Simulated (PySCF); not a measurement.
Mayer bond orders and bond lengths

Compound: C2H9NSSi3.
Atom-mapped SMILES: `[SiH3:1][C:2](=[C:3]=[S:4])[N:5]([SiH3:6])[SiH3:7]` (hydrogens: H8, H9, H10 on Si1; H11, H12, H13 on Si6; H14, H15, H16 on Si7)

Geometry (GFN2-xTB, Å), atoms numbered from 1 in this order:
```
atom  x, y, z in Å
Si1    2.0244   -0.9366    0.4716
C2     0.7460    0.3273   -0.1451
C3     1.3146    1.4026   -0.6046
S4     2.2026    2.5851   -1.1291
N5    -0.6351    0.1245   -0.0149
Si6   -1.5839    1.5858   -0.1836
Si7   -1.2765   -1.4906    0.0736
H8     1.8525   -2.1914   -0.2655
H9     1.8226   -1.1491    1.9072
H10    3.3521   -0.3801    0.2268
H11   -1.0261    2.5542    0.7599
H12   -2.9545    1.2214    0.1477
H13   -1.4783    2.0774   -1.5591
H14   -0.7149   -2.1625    1.2497
H15   -2.7189   -1.3271    0.1987
H16   -0.9342   -2.2321   -1.1450
```

Bond orders from the PBE0/pcSseg-1 density (PySCF). Isolated species at its GFN2-xTB geometry, gas phase.

Where do the orders between heavy atoms depart from those drawn in the SMILES?

The largest departure is 0.311, at C2–C3 (drawn double, 1.689). Drawn single, order below 0.88: Si1–C2 (0.798) and N5–Si6 (0.874). Drawn double or triple, more than 0.30 short of the drawn order: C2–C3 (1.689).

Set the Mayer orders of the bonds beside their lengths.

| bond | drawn as | length (Å) | Mayer order |
| --- | --- | --- | --- |
| Si1–C2 | single | 1.901 | 0.798 |
| C2–C3 | double | 1.300 | 1.689 |
| C3–S4 | double | 1.569 | 1.912 |
| C2–N5 | single | 1.402 | 0.959 |
| N5–Si6 | single | 1.750 | 0.874 |
| N5–Si7 | single | 1.740 | 0.895 |
| Si1–H8 | single | 1.465 | 0.921 |
| Si1–H9 | single | 1.465 | 0.938 |
| Si1–H10 | single | 1.460 | 0.952 |
| Si6–H11 | single | 1.463 | 0.937 |
| Si6–H12 | single | 1.456 | 0.948 |
| Si6–H13 | single | 1.464 | 0.927 |
| Si7–H14 | single | 1.466 | 0.913 |
| Si7–H15 | single | 1.457 | 0.953 |
| Si7–H16 | single | 1.467 | 0.928 |

By pair of heavy elements: N–Si: lowest N5–Si6 (0.874, 1.750 Å), highest N5–Si7 (0.895, 1.740 Å).

Sum the orders of all bonds at each heavy atom with more than one neighbour and set the sums beside the valence in the SMILES.

Si1 3.609 (drawn 4), C2 3.446 (drawn 4), C3 3.601 (drawn 4), N5 2.728 (drawn 3), Si6 3.686 (drawn 4), Si7 3.689 (drawn 4). Orders between atoms that aren't bonded are not in these sums.

Mayer orders depend on the basis set.

The run behind these numbers computed NMR shieldings as well. The run took 36 s of wall time on an Arm Neoverse V2 with one thread, shared host with 32 logical CPUs at a one-minute load of 21, and the process peaked at 0.87 GiB of memory.
